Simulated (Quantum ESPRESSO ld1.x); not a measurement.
Species: the polonium ion Po38+. Configuration: [Kr] 4d10. All-electron calculation, Dirac Kohn-Sham, BLYP, spin-unpolarised, spherical densities, point nucleus. Program: ld1.x of Quantum ESPRESSO 7.5.

Unscreened Slater integrals over Kohn-Sham orbitals (eV). Large and small components are both included.

F0(4d5/2,4d5/2): 66.213
F2(4d5/2,4d5/2): 33.721
F4(4d5/2,4d5/2): 22.939
F0(4d5/2,4d3/2): 66.887
F2(4d5/2,4d3/2): 33.988
G2(4d5/2,4d3/2): 33.773
G4(4d5/2,4d3/2): 22.982
F0(4d5/2,4p3/2): 65.890
F2(4d5/2,4p3/2): 33.693
G1(4d5/2,4p3/2): 41.642
G3(4d5/2,4p3/2): 26.723
F0(4d5/2,4p1/2): 68.304
G3(4d5/2,4p1/2): 27.755
F0(4d5/2,4s1/2): 68.011
G2(4d5/2,4s1/2): 33.800
F0(4d3/2,4d3/2): 67.591
F2(4d3/2,4d3/2): 34.309
F0(4d3/2,4p3/2): 66.541
F2(4d3/2,4p3/2): 33.897
G1(4d3/2,4p3/2): 41.361
G3(4d3/2,4p3/2): 26.625
F0(4d3/2,4p1/2): 69.061
G1(4d3/2,4p1/2): 44.482
F0(4d3/2,4s1/2): 68.748
G2(4d3/2,4s1/2): 34.055
F0(4p3/2,4p3/2): 65.760
F2(4p3/2,4p3/2): 34.173
F0(4p3/2,4p1/2): 68.090
G2(4p3/2,4p1/2): 34.105
F0(4p3/2,4s1/2): 67.806
G1(4p3/2,4s1/2): 45.078
F0(4p1/2,4p1/2): 70.833
F0(4p1/2,4s1/2): 70.467
G1(4p1/2,4s1/2): 47.044
F0(4s1/2,4s1/2): 70.161

Run time: the run behind this took 1.3 s (wall time) on one thread (processor not recorded).
